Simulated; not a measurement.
All-electron atom: the californium ion Cf+ in [Rn] 5f11 (not the ground configuration).

All-electron calculation, Dirac Kohn-Sham, LDA (Slater exchange, Perdew-Wang correlation), spin-unpolarised, spherical densities, finite nucleus; open shells are shared between the two j in proportion to 2j + 1; Fermi nuclear charge, rms radius 5.84 fm (estimated from 0.836 A^(1/3) + 0.57 fm). Program: a radial shooting solver on a logarithmic mesh with Libxc functionals.

Energy parts (eV):
total: -899586.33
kinetic: 1141354.57
electron-nucleus: -2359326.41
Hartree: 332622.34
exchange-correlation: -14236.83

Orbitals (lengths in bohr, moments of r in powers of bohr; <r^-3> diverges for s and p1/2):
| orbital | occ. | eigenvalue (eV) | <r^-3> | <1/r> | <r^4> | <r^2> | small-component weight |
|---|---|---|---|---|---|---|---|
| 1s1/2 | 2 | -135011.6 | - | 137.6 | 1.395e-07 | 0.0002184 | 1.48e-01 |
| 2s1/2 | 2 | -25843.24 | - | 35.34 | 0.00001828 | 0.003180 | 3.53e-02 |
| 2p1/2 | 2 | -25017.99 | - | 35.39 | 0.00001019 | 0.002153 | 3.55e-02 |
| 2p3/2 | 4 | -19757.61 | 44540 | 24.53 | 0.00002158 | 0.003310 | 2.92e-02 |
| 3s1/2 | 2 | -6653.168 | - | 12.76 | 0.0006489 | 0.02063 | 1.22e-02 |
| 3p1/2 | 2 | -6266.987 | - | 12.69 | 0.0005416 | 0.01837 | 1.22e-02 |
| 3p3/2 | 4 | -5035.090 | 11360 | 9.805 | 0.0009333 | 0.02441 | 1.03e-02 |
| 3d3/2 | 4 | -4420.710 | 2036 | 9.712 | 0.0005804 | 0.01816 | 1.02e-02 |
| 3d5/2 | 6 | -4180.150 | 1506 | 9.170 | 0.0006752 | 0.01975 | 9.79e-03 |
| 4s1/2 | 2 | -1754.937 | - | 5.479 | 0.01277 | 0.09442 | 4.55e-03 |
| 4p1/2 | 2 | -1575.770 | - | 5.377 | 0.01274 | 0.09325 | 4.46e-03 |
| 4p3/2 | 4 | -1244.223 | 3103 | 4.383 | 0.02071 | 0.1194 | 3.73e-03 |
| 4d3/2 | 4 | -958.9175 | 529.7 | 4.212 | 0.02091 | 0.1168 | 3.52e-03 |
| 4d5/2 | 6 | -899.3888 | 380.2 | 4.020 | 0.02379 | 0.1248 | 3.35e-03 |
| 4f5/2 | 6 | -523.0912 | 97.60 | 3.778 | 0.02277 | 0.1142 | 3.01e-03 |
| 4f7/2 | 8 | -506.7731 | 90.53 | 3.706 | 0.02421 | 0.1180 | 2.94e-03 |
| 5s1/2 | 2 | -400.5538 | - | 2.482 | 0.2121 | 0.3894 | 1.56e-03 |
| 5p1/2 | 2 | -327.2002 | - | 2.372 | 0.2465 | 0.4162 | 1.46e-03 |
| 5p3/2 | 4 | -242.4435 | 788.2 | 1.992 | 0.4079 | 0.5346 | 1.19e-03 |
| 5d3/2 | 4 | -134.6975 | 114.2 | 1.771 | 0.6466 | 0.6547 | 9.75e-04 |
| 5d5/2 | 6 | -122.1359 | 80.32 | 1.693 | 0.7519 | 0.7048 | 9.14e-04 |
| 6s1/2 | 2 | -58.3469 | - | 1.021 | 5.501 | 1.942 | 3.66e-04 |
| 6p1/2 | 2 | -37.0791 | - | 0.8977 | 9.367 | 2.475 | 2.87e-04 |
| 6p3/2 | 4 | -24.6606 | 104.9 | 0.7251 | 20.22 | 3.593 | 1.95e-04 |
| 5f5/2 | 4.71429 | -7.0876 | 9.735 | 1.118 | 11.35 | 1.986 | 4.37e-04 |
| 5f7/2 | 6.28571 | -5.5665 | 8.516 | 1.069 | 17.08 | 2.296 | 4.05e-04 |

The highest occupied level is 5f7/2 at -5.566 eV. The electron density at the nucleus is 1.023e+07 e/bohr^3. The density falls to 0.001 e/bohr^3 at r = 3.91 bohr.

Timing: the run behind this took 0.23 s on one thread (processor not recorded).
